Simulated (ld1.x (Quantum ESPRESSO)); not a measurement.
# Plane-wave convergence, TM potential for Np

neptunium (Np), norm-conserving Troullier–Martins (Kleinman–Bylander form), made with ld1.x (Quantum ESPRESSO) 7.5 (PBE, scalar-relativistic). Core [Rn], reference 5f4 6d1 7s1.75 7p0.25. Waves: 7p (bound): rc 3.10 bohr; 6d (bound): rc 2.85 bohr; 5f (bound): rc 1.35 bohr; 7s (bound): rc 3.20 bohr. Local part: the s channel. Core correction: none.

The pseudo-atom Hamiltonian at the reference potential is diagonalised in spherical Bessel functions j_l(qr) that vanish at 20 bohr, with q² up to the cutoff. All-electron valence levels (Ry): 7p -0.0970, 6d -0.1878, 5f -0.3413, 7s -0.3338.

Problem. How do the lowest levels (Ry) of each channel move with the cutoff, and are there ghosts?

Solution.

```csv
cutoff (Ry),p #1,p #2,p #3,d #1,d #2,f #1,s #1,Σ f·Δε (mRy)
8,-2.0229,-0.0558,0.0551,-0.1815,0.0362,0.0816,-0.3331,1709.2
15,-4.5127,-0.0926,0.0377,-0.1877,0.0359,0.0816,-0.3337,1692.8
25,-5.0301,-0.0964,0.0364,-0.1878,0.0359,0.0816,-0.3338,1691.4
40,-5.0915,-0.0969,0.0362,-0.1878,0.0359,0.0815,-0.3338,1691.0
60,-5.0953,-0.0969,0.0362,-0.1878,0.0359,0.0294,-0.3338,1482.8
90,-5.0963,-0.0970,0.0362,-0.1878,0.0359,-0.3039,-0.3338,149.6
120,-5.0965,-0.0970,0.0362,-0.1878,0.0359,-0.3400,-0.3338,5.1
180,-5.0965,-0.0970,0.0362,-0.1878,0.0359,-0.3412,-0.3338,0.2
400,-5.0965,-0.0970,0.0362,-0.1878,0.0359,-0.3413,-0.3338,0.0
```

Result: ghost state, extra bound levels that the all-electron valence spectrum of the same l lacks: p at -69.3 eV (a true bound ghost makes a file unfit for plane-wave use); 10 mRy is reached at 120 Ry and 1 mRy at 140 Ry.

Its largest configuration-test error is -624 meV.

Timing: the calculation behind this needed 3.9 s on one thread (processor not recorded).
